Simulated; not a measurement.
A set of 12 reactions (ligand exchange), with CCSD(T)/CBS values in kJ/mol:

| reaction | ΔE |
| --- | --- |
| `C[Se][InH2]` + `[AsH3]` → `C[Se][AsH2]` + `[InH3]` | 90.3 |
| `N[SiH](F)[SiH2]F` + `OCO` → `OCO[SiH2]F` + `N[SiH2]F` | -127.2 |
| `BN(C)[SiH2]N` + `N=C(F)S` → `N=C(F)S[SiH2]N` + `BNC` | -19.2 |
| `C[SiH](O)[SnH3]` + `N[SiH](O)F` → `C[Si@H](O)N[Si@@H](O)F` + `[SnH4]` | -63.1 |
| `OBN([SiH3])[SiH3]` + `O[Si]1(Cl)CO1` → `[SiH3]O[Si]1(Cl)CO1` + `OBN[SiH3]` | -53.9 |
| `O[Si](O)(O)[TeH]` + PH₃ → `P[TeH]` + `O[SiH](O)O` | 23.6 |
| `C=C=C(O)[SiH2]S` + CH₃OH → `CO[SiH2]S` + `C=C=CO` | -86.4 |
| `C[S][Zn][Cl]` + `CCO` → `CC[O][Zn][Cl]` + CH₃SH | 55.4 |
| `O[SiH2][SiH2][ZnH]` + CH₃OH → `CO[SiH2][SiH2]O` + `[ZnH2]` | -45.1 |
| `B[SiH2]OC[SiH3]` + `CB(C)N` → `CB(C)N[SiH3]` + `B[SiH2]OC` | -58.7 |
| `C=[CH][In]([Cl])[Cl]` + H₂S → `[SH][In]([Cl])[Cl]` + `C=C` | -89.8 |
| `O[SiH2][SiH](O)F` + CH₃OH → `CO[SiH](O)F` + `O[SiH3]` | -140.1 |

Gas-phase electronic energies from the program, PBE0-D4/def2-TZVP geometries. CBS: MP2 limit from def2 TZ/QZ plus the TZ coupled-cluster correction, frozen cores. This one scheme is used for every species. DFT in def2-TZVPP. B3LYP here is the variant with VWN-RPA as its local correlation; programs differ in this. Elements past krypton have def2 core potentials. For As, In, Se, Sn, Te outer-core shells are correlated without core-valence functions, which leaves a few kJ/mol of doubt a bond. Scalar relativity is left out up to krypton. Each species was taken in one conformer, which may not be the lowest.

(1) Give the mean, mean absolute and largest difference (level minus CCSD(T)/CBS, kJ/mol) for: PBE-D4, r2SCAN-D4, PBE0-D4, B3LYP-D4, ωB97X-V, B2PLYP, r2SCAN, HF/def2-TZVPP, MP2/def2-TZVPP, CCSD(T)/def2-TZVPP, MP2/def2-QZVPP, SCS-MP2/def2-QZVPP, HF/CBS(def2), MP2/CBS(def2). (Best estimate.)

The largest T1 diagnostic in the set is 0.016, for `[ZnH2]` (customary mark 0.02).

CCSD(T)/CBS is a level of theory with its own doubt, and the functionals carry their triple-zeta basis error, so these figures describe this set and don't rank the functionals.

Answers

(1) Computed: 
| level | mean | mean absolute | largest |
| --- | --- | --- | --- |
| PBE-D4 | 8.0 | 11.3 | 27.5 |
| r2SCAN-D4 | 0.1 | 2.9 | -6.1 |
| PBE0-D4 | 5.0 | 8.3 | 18.6 |
| B3LYP-D4 | -1.7 | 3.5 | -10.8 |
| ωB97X-V | -1.4 | 3.9 | -10.2 |
| B2PLYP | -3.7 | 3.8 | -6.8 |
| r2SCAN | -0.1 | 2.9 | -5.8 |
| HF/def2-TZVPP | -12.9 | 13.4 | -25.0 |
| MP2/def2-TZVPP | -2.8 | 4.8 | -10.3 |
| CCSD(T)/def2-TZVPP | -1.5 | 3.4 | -8.8 |
| MP2/def2-QZVPP | -2.3 | 3.2 | -9.6 |
| SCS-MP2/def2-QZVPP | -4.8 | 5.2 | -11.8 |
| HF/CBS(def2) | -13.9 | 14.4 | -27.2 |
| MP2/CBS(def2) | -1.3 | 2.7 | -8.1 |

Wall times of runs on species here (3 to 15 atoms): PBE-D4/def2-TZVPP single point (46 runs), 0.2 to 10 s each on 2 to 4 threads, plus one NVIDIA H100 GPU for 2 of the runs; r2SCAN-D4/def2-TZVPP single point (46 runs), 0.45 to 18 s each on 2 to 4 threads, plus one NVIDIA H100 GPU for 2 of the runs; MP2/def2-QZVPP single point (31 runs), 3.7 to 56 s each on 2 to 4 threads, plus one NVIDIA H100 GPU for 3 of the runs; PBE0-D4/def2-TZVP vibrational analysis (33 runs), 2.9 s to 7.5 min each on 2 to 4 threads, plus one NVIDIA H100 GPU for one of the runs. They ran on various AMD EPYC, Arm Neoverse and Intel Xeon processors (where recorded). Some hosts and some GPUs were shared with other jobs. The program was a development build.
